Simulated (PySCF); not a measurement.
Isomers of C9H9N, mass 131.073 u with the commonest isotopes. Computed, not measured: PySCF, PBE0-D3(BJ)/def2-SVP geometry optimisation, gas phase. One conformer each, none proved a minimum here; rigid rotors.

Question: Order these by rotational constant A, largest first.
A. 5-methylindole, `c1c2c([nH]c1)ccc(c2)C`
B. `[N:1]#[C:2][CH2:3][CH2:4][c:5]1[cH:6][cH:7][cH:8][cH:9][cH:10]1` with C2–C3–C4–C5 65°, C3–C4–C5–C6 -88°
C. 7-methylindole, `c1c[nH]c2c(cccc12)C`
D. `[CH3:1][CH2:2][CH2:3][CH2:4][C:5]#[C:6][C:7]#[C:8][C:9]#[N:10]` with C1–C2–C3–C4 180°, C2–C3–C4–C5 180°

Answer: D (7511 MHz), A (3468 MHz), B (2570 MHz), C (2145 MHz).

Question: Order these by rotational constant C, smallest first.
A. 5-methylindole (`Cc1ccc2[nH]ccc2c1`)
B. `[N:1]#[C:2][CH2:3][CH2:4][c:5]1[cH:6][cH:7][cH:8][cH:9][cH:10]1` with C2–C3–C4–C5 65°, C3–C4–C5–C6 -88° (3-phenylpropionitrile)
C. `[CH3:1][CH2:2][CH2:3][CH2:4][C:5]#[C:6][C:7]#[C:8][C:9]#[N:10]` with C1–C2–C3–C4 180°, C2–C3–C4–C5 180°
D. `Cc1cccc2cc[nH]c12` (7-methylindole)

Answer: C (284.7 MHz), B (758.2 MHz), A (801.5 MHz), D (893.6 MHz).

Question: Order these by dipole moment, largest first.
A. `[CH3:1][CH2:2][CH2:3][CH2:4][C:5]#[C:6][C:7]#[C:8][C:9]#[N:10]` with C1–C2–C3–C4 180°, C2–C3–C4–C5 180°
B. `[N:1]#[C:2][CH2:3][CH2:4][c:5]1[cH:6][cH:7][cH:8][cH:9][cH:10]1` with C2–C3–C4–C5 65°, C3–C4–C5–C6 -88° (3-phenylpropionitrile)
C. `Cc1ccc2[nH]ccc2c1` (5-methylindole)
D. 7-methylindole, `Cc1cccc2cc[nH]c12`

Answer: A (6.76 D), B (3.62 D), D (2.48 D), C (2.01 D).

| SMILES | point group | Ia (u·Å²) | Ib (u·Å²) | Ic (u·Å²) | κ | μa (D) | μb (D) | μc (D) |
| --- | --- | --- | --- | --- | --- | --- | --- | --- |
| CCCCC#CC#CC#N | Cs | 67.29 | 1720.57 | 1775.29 | -1.00 | 6.67 | 1.05 | 0.00 |
| N#CCCc1ccccc1 | C1 | 196.67 | 556.67 | 666.57 | -0.83 | 1.24 | 3.36 | 0.50 |
| Cc1cccc2cc[nH]c12 | Cs | 235.66 | 333.08 | 565.56 | 0.00 | 0.70 | 2.38 | 0.00 |
| Cc1ccc2[nH]ccc2c1 | – | 145.74 | 488.01 | 630.56 | -0.82 | 1.54 | 1.28 | 0.05 |

Time and hardware: 4 timed runs behind this (PBE0-D3(BJ)/def2-SVP geometry optimisation; inputs of 19 atoms) took 73 s to 1.9 min of wall time each, on one thread of Arm Neoverse V1 or Intel Xeon 6975P-C (where recorded). Some hosts were shared with other jobs, which can slow a run.
